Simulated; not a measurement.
Lv, configuration [Rn] 5f14 6d10 7s2 7p3 6f1 (a chosen configuration; the ground configuration is not known).

All-electron calculation, Dirac Kohn-Sham, LDA (Slater exchange, Perdew-Wang correlation), spin-unpolarised, spherical densities, finite nucleus; open shells fill j = l - 1/2 first; Fermi nuclear charge, rms radius 6.12 fm (estimated from 0.836 A^(1/3) + 0.57 fm). Program: a radial shooting solver on a logarithmic mesh with Libxc functionals.

Energy parts (eV):
| part | energy |
|---|---|
| total | -1420806.80 |
| kinetic | 2117778.00 |
| electron-nucleus | -4017289.42 |
| Hartree | 498598.33 |
| exchange-correlation | -19893.72 |

Orbitals (lengths in bohr, moments of r in powers of bohr; r(90%) holds 90 % of the orbital's charge):
orbital  occ.  eigenvalue (eV)  r(90%)  small-component weight
1s1/2       2        -210834.1  0.0176                2.25e-01
2s1/2       2        -43623.87  0.0611                5.62e-02
2p1/2       2        -42708.34  0.0509                5.73e-02
2p3/2       4        -29405.25  0.0699                4.19e-02
3s1/2       2        -11796.92   0.150                1.98e-02
3p1/2       2        -11307.71   0.142                2.00e-02
3p3/2       4        -8071.029   0.176                1.54e-02
3d3/2       4        -7262.388   0.155                1.53e-02
3d5/2       6        -6736.031   0.164                1.44e-02
4s1/2       2        -3439.293   0.309                7.80e-03
4p1/2       2        -3190.296   0.305                7.77e-03
4p3/2       4        -2256.820   0.368                5.98e-03
4d3/2       4        -1860.384   0.364                5.75e-03
4d5/2       6        -1715.982   0.380                5.40e-03
4f5/2       6        -1196.861   0.360                5.05e-03
4f7/2       8        -1153.859   0.367                4.90e-03
5s1/2       2        -933.8945   0.594                3.03e-03
5p1/2       2        -818.8356   0.605                2.93e-03
5p3/2       4        -543.2936   0.728                2.20e-03
5d3/2       4        -373.5125   0.776                1.95e-03
5d5/2       6        -335.6102   0.812                1.81e-03
6s1/2       2        -193.2747    1.18                9.59e-04
6p1/2       2        -149.2161    1.26                8.65e-04
5f5/2       6        -132.8379   0.948                1.38e-03
5f7/2       8        -124.2920   0.970                1.33e-03
6p3/2       4         -86.2344    1.57                5.76e-04
6d3/2       4         -33.8853    1.99                3.79e-04
6d5/2       6         -28.2824    2.14                3.32e-04
7s1/2       2         -25.8376    2.81                1.83e-04
7p1/2       2         -15.2722    3.36                1.30e-04
7p3/2       1          -8.3388    4.56                6.71e-05
6f5/2       1          -0.4346    24.0                9.33e-07
6f7/2       0          -0.4345    24.0                9.31e-07

The highest occupied level is 6f5/2 at -0.435 eV. Summed over all electrons, <r^2> = 398.6 bohr^2, which gives a Langevin (diamagnetic) susceptibility term of -316 x 10^-6 cm^3/mol.

Timing: the run behind this took 0.3 s on one thread (processor not recorded).
